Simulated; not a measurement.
Results of a calculation; reference values are marked as such.
Removal energies from the fermium ion Fm4+, [Rn] 5f(5/2: 6, 7/2: 4), by Delta-SCF beside the eigenvalue of the level emptied. Code: a radial shooting solver on a logarithmic mesh with Libxc functionals. Model: Dirac Kohn-Sham, PBE, spin-unpolarised, spherical densities, finite nucleus; Fermi nuclear charge, rms radius of each element as measured or else 0.836 A^(1/3) + 0.57 fm. Sub-shells are occupied by j as written (lower j first in brackets).

5f7/2: final configuration [Rn] 5f(5/2: 6, 7/2: 3); Delta-SCF (eV) 58.765; -eigenvalue (eV) 49.969
5f5/2: final configuration [Rn] 5f(5/2: 5, 7/2: 4); Delta-SCF (eV) 61.082; -eigenvalue (eV) 52.166
6p3/2: final configuration [Hg] 5f(5/2: 6, 7/2: 4) 6p(1/2: 2, 3/2: 3); Delta-SCF (eV) 70.304; -eigenvalue (eV) 63.503
6p1/2: final configuration [Hg] 5f(5/2: 6, 7/2: 4) 6p(1/2: 1, 3/2: 4); Delta-SCF (eV) 87.820; -eigenvalue (eV) 80.235

Run times: 5 timed runs behind this took 0.26 s of wall time each, on one thread (processor not recorded).
